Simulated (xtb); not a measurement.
xtb input (GFN1-xTB):

```bash
xtb mol.xyz --gfn 1 --opt tight --chrg 0 --uhf 0
```
mol.xyz:
```
4

F     -0.00000000    -0.00000000    -2.39460935
Be    -0.00000000    -0.00000000    -1.02112806
Be     0.00000000     0.00000000     1.02112806
F      0.00000000     0.00000000     2.39460935
```

Output:

```
           -------------------------------------------------
          |                Calculation Setup                |
           -------------------------------------------------

           -------------------------------------------------
          |                 G F N 1 - x T B                 |
           -------------------------------------------------

        Reference                      10.1021/acs.jctc.7b00118
      * Hamiltonian:
        H0-scaling (s, p, d)           1.850000    2.250000    2.000000
        zeta-weighting                 0.000000
      * Dispersion:
        s8                             2.400000
        a1                             0.630000
        a2                             5.000000
        s9                             0.000000
      * Repulsion:
        kExp                           1.500000
        rExp                           1.000000
      * Coulomb:
        alpha                          2.000000
        third order                    atomic
        anisotropic                    false
      * Halogen bond correction:
        rad-scale                      1.300000
        damping                        0.440000

          ...................................................
          :                      SETUP                      :
          :.................................................:
          :  # basis functions                  16          :
          :  # atomic orbitals                  16          :
          :  # shells                            8          :
          :  # electrons                        18          :
          :  # halogen bonds                     0          :
          :  max. iterations                   250          :
          :  Hamiltonian                  GFN1-xTB          :
          :  restarted?                      false          :
          :  GBSA solvation                  false          :
          :  PC potential                    false          :
          :  electronic temp.          300.0000000     K    :
          :  accuracy                    1.0000000          :
          :  -> integral cutoff          0.2500000E+02      :
          :  -> integral neglect         0.1000000E-07      :
          :  -> SCF convergence          0.1000000E-05 Eh   :
          :  -> wf. convergence          0.2000000E-04 e    :
          :  Broyden damping             0.4000000          :
          :  net charge                          0          :
          :  unpaired electrons                  0          :
          ...................................................

 iter      E             dE          RMSdq      gap      omega  full diag
   1    -11.9564149 -0.119564E+02  0.827E+00    4.66       0.0  T
   2    -11.9825477 -0.261328E-01  0.431E+00    4.61       1.0  T
   3    -11.9825699 -0.222117E-04  0.132E+00    4.62       1.0  T
   4    -11.9825864 -0.165098E-04  0.107E-02    4.62       4.7  T
   5    -11.9825869 -0.469802E-06  0.107E-03    4.62      46.8  T
   6    -11.9825869  0.253103E-08  0.110E-03    4.62      45.6  T
   7    -11.9825869 -0.314843E-08  0.726E-07    4.62   68883.1  T
[...]
 Dispersion                     ...        0 min,  0.000 sec (  0.626%)
 classical contributions        ...        0 min,  0.000 sec (  0.274%)
 integral evaluation            ...        0 min,  0.000 sec ( 35.477%)
 iterations                     ...        0 min,  0.000 sec ( 12.048%)
 molecular gradient             ...        0 min,  0.001 sec ( 44.932%)
 printout                       ...        0 min,  0.000 sec (  3.390%)

         :::::::::::::::::::::::::::::::::::::::::::::::::::::
         ::                     SUMMARY                     ::
         :::::::::::::::::::::::::::::::::::::::::::::::::::::
         :: total energy             -11.932147250553 Eh    ::
         :: gradient norm              0.000042680101 Eh/a0 ::
         :: HOMO-LUMO gap              4.537294056736 eV    ::
         ::.................................................::
         :: SCC energy               -11.986569243709 Eh    ::
         :: -> electrostatic           0.067116281534 Eh    ::
         :: repulsion energy           0.055013650329 Eh    ::
         :: dispersion energy         -0.000591657173 Eh    ::
         :: halogen bond corr.         0.000000000000 Eh    ::
         :: add. restraining           0.000000000000 Eh    ::
         :: total charge              -0.000000000000 e     ::
         :::::::::::::::::::::::::::::::::::::::::::::::::::::

           -------------------------------------------------
          |                Property Printout                |
           -------------------------------------------------

    * Orbital Energies and Occupations

         #    Occupation            Energy/Eh            Energy/eV
      -------------------------------------------------------------
         1        2.0000           -0.7800532             -21.2263
         2        2.0000           -0.7751796             -21.0937
         3        2.0000           -0.4980332             -13.5522
         4        2.0000           -0.4980332             -13.5522
         5        2.0000           -0.4980250             -13.5520
         6        2.0000           -0.4972913             -13.5320
         7        2.0000           -0.4972913             -13.5320
         8        2.0000           -0.4969743             -13.5234
         9        2.0000           -0.4202668             -11.4360 (HOMO)
        10                         -0.2535243              -6.8987 (LUMO)
        11                         -0.2535243              -6.8987
        12                         -0.0765257              -2.0824
        13                         -0.0765257              -2.0824
        14                         -0.0115312              -0.3138
        15                          0.0847592               2.3064
        16                          1.5457359              42.0616
      -------------------------------------------------------------
                  HL-Gap            0.1667425 Eh            4.5373 eV
             Fermi-level           -0.3368956 Eh           -9.1674 eV

  Mulliken/CM5 charges         n(s)   n(p)   n(d)
     1F    -0.41702 -0.58158   1.814  5.603  0.000
     2Be    0.41702  0.58158   0.848  0.735  0.000
     3Be    0.41702  0.58158   0.848  0.735  0.000
     4F    -0.41702 -0.58158   1.814  5.603  0.000

Wiberg/Mayer (AO) data.
largest (>0.10) Wiberg bond orders for each atom

 ---------------------------------------------------------------------------
     #   Z sym  total        # sym  WBO       # sym  WBO       # sym  WBO
 ---------------------------------------------------------------------------
     1   9 F    1.037 --     2 Be   1.039
     2   4 Be   2.045 --     1 F    1.039     3 Be   1.010
     3   4 Be   2.045 --     4 F    1.039     2 Be   1.010
     4   9 F    1.037 --     3 Be   1.039
 ---------------------------------------------------------------------------

Topologies differ in total number of bonds
Writing topology from bond orders to xtbtopo.mol

 dipole moment from electron density (au)
     X       Y       Z
   0.0000   0.0000   0.0000  total (Debye):    0.000

           -------------------------------------------------
          |                Geometry Summary                 |
Note: The following floating-point exceptions are signalling: IEEE_UNDERFLOW_FLAG IEEE_DENORMAL
normal termination of xtb
           -------------------------------------------------

      molecular mass/u    :       56.0211725
   center of mass at/Å    :       -0.0000000       0.0000000      -0.0000000
  moments of inertia/u·Å² :        0.2730289E-27   0.2271671E+03   0.2271671E+03
rotational constants/cm⁻¹ :        0.6174302E+29   0.7420806E-01   0.7420806E-01

 * 3 selected distances

     #   Z          #   Z                                           value/Å
     1   9 F        2   4 Be                                      1.3762366
     2   4 Be       3   4 Be                                      1.9497612 (max)
     3   4 Be       4   9 F                                       1.3762366 (min)

 * 2 distinct bonds (by element types)

   Z      Z             #   av. dist./Å        max./Å        min./Å
   4 Be   4 Be          1     1.9497612     1.9497612     1.9497612
   4 Be   9 F           2     1.3762366     1.3762366     1.3762366

optimized geometry written to: xtbopt.xyz

           -------------------------------------------------
          | TOTAL ENERGY              -11.932147250553 Eh   |
          | GRADIENT NORM               0.000042680101 Eh/α |
          | HOMO-LUMO GAP               4.537294056736 eV   |
           -------------------------------------------------

------------------------------------------------------------------------
------------------------------------------------------------------------
 total:
 SCF:
 ANC optimizer:
```
